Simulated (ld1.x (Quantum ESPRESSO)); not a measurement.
**Pseudopotential generation for hydrogen: ultrasoft, PBEsol, non-relativistic.**

ld1.x (Quantum ESPRESSO) 7.5 was run on this input:

```
&input
   title='H', zed=1., rel=0, dft='PBESOL', iswitch=3,
   config='1s1 2p-2',
   nld=2, rlderiv=1.85, eminld=-2.0, emaxld=5.0, deld=0.02
 /
 &inputp
   pseudotype=3, tm=.true., lloc=-1, rcloc=1.25,
   nlcc=.false.,
   which_augfun='PSQ', rmatch_augfun=1.40,
   file_pseudopw='H.UPF', file_wfcaegen='ae.wfc', file_wfcncgen='nc.wfc', file_beta='beta', file_chi='chi', file_wfcusgen='us.wfc'
 /
4
1S  1  0   1.00   0.00  1.25  1.50  0.0
1S  1  0   0.00   0.70  1.25  1.50  0.0
2P  2  1  -2.00   0.45  1.20  1.70  0.0
2P  2  1  -2.00   1.90  1.20  1.70  0.0
 &test
   configts(1)='1s1'
 /
```

Command:

```bash
ld1.x < H.in > H.out
```

The program printed (shortened: banner, matrices, multipoles, cross overlaps and the repeated all-electron block are left out):

```
Program LD1 v.7.5
     --------------------------- All-electron run ----------------------------

     H

     atomic number is  1.00
     dft =PBESOL   lsd =0 sic =0 latt =0  beta=0.20 tr2=1.0E-14
     Exchange-correlation= PBESOL
                           (   1   4  10   8   0   0   0)
     mesh = 929 r(mesh) =  99.48432 a.u. xmin = -7.00 dx = 0.01250
     1 Ry =  13.60569312 eV

     n l     nl                  e(Ry)          e(Ha)          e(eV)
     1 0     1S 1( 1.00)        -0.4654        -0.2327        -6.3319

     final scf error:  4.6E-15 reached in  23 iterations

     Etot =      -0.899797 Ry,      -0.449899 Ha,     -12.242368 eV

     Ekin =       0.871690 Ry,       0.435845 Ha,      11.859952 eV
     Encl =      -1.865425 Ry,      -0.932712 Ha,     -25.380399 eV
     Eh   =       0.573302 Ry,       0.286651 Ha,       7.800169 eV
     Exc  =      -0.479365 Ry,      -0.239682 Ha,      -6.522090 eV

     normalization and overlap integrals

     s(1S/1S) =  1.000000  <r> =   1.6518  <r2> =    3.7266  r(max) =   1.0513

     ------------------------ End of All-electron run ------------------------

     --------------------- Generating US pseudopotential ---------------------

      Generating local potential from pseudized AE potential:
      Matching radius rcloc =   1.2500

      Local pseudo, rcloc= 1.252 Estimated cut-off energy=    14.67 Ry
      Wfc-us  1S rcutus= 1.492  Estimated cut-off energy=    20.65 Ry
      Wfc-us  1S rcutus= 1.492  Estimated cut-off energy=    26.72 Ry
      Wfc-us  2P rcutus= 1.690  Estimated cut-off energy=    24.63 Ry
      Wfc-us  2P rcutus= 1.690  Estimated cut-off energy=    26.83 Ry

     Q pseudized with Bessel functions
     Expected ecutrho=     134.8873 due to l1=  1   l2=  1

     ------------------- End of pseudopotential generation -------------------

     Computing logarithmic derivative in   1.85664
     Computing logarithmic derivative in   1.85664
     Computing the partial wave expansion
     R is outside the sphere for l=    0 j= 0.00
     R is outside the sphere for l=    0 j= 0.00
     R is outside the sphere for l=    1 j= 0.00
     R is outside the sphere for l=    1 j= 0.00

     ---------------------- Testing the pseudopotential ----------------------

     H

     atomic number is  1.00   valence charge is  1.00
     dft =PBESOL   lsd =0 sic =0 latt =0  beta=0.20 tr2=1.0E-14
     mesh = 929 r(mesh) =  99.48432 xmin = -7.00 dx = 0.01250

     n l     nl             e AE (Ry)        e PS (Ry)    De AE-PS (Ry)
     1 0     1S   1( 1.00)       -0.46539       -0.46539        0.00000

     eps = 1.3E-17  iter =  1

     Etot =      -0.899797 Ry,      -0.449899 Ha,     -12.242368 eV
     Etotps =    -0.899104 Ry,      -0.449552 Ha,     -12.232932 eV

     Ekin =       0.718531 Ry,       0.359265 Ha,       9.776106 eV
     Encl =      -1.582505 Ry,      -0.791253 Ha,     -21.531083 eV
     Ehrt =       0.572270 Ry,       0.286135 Ha,       7.786127 eV
     Ecxc =      -0.478171 Ry,      -0.239086 Ha,      -6.505850 eV
     Epseu=      -0.129228 Ry,      -0.064614 Ha,      -1.758232 eV

     ---------------------- End of pseudopotential test ----------------------
```

Generation and configuration tests took about 0.3 s on one core of a shared server CPU.
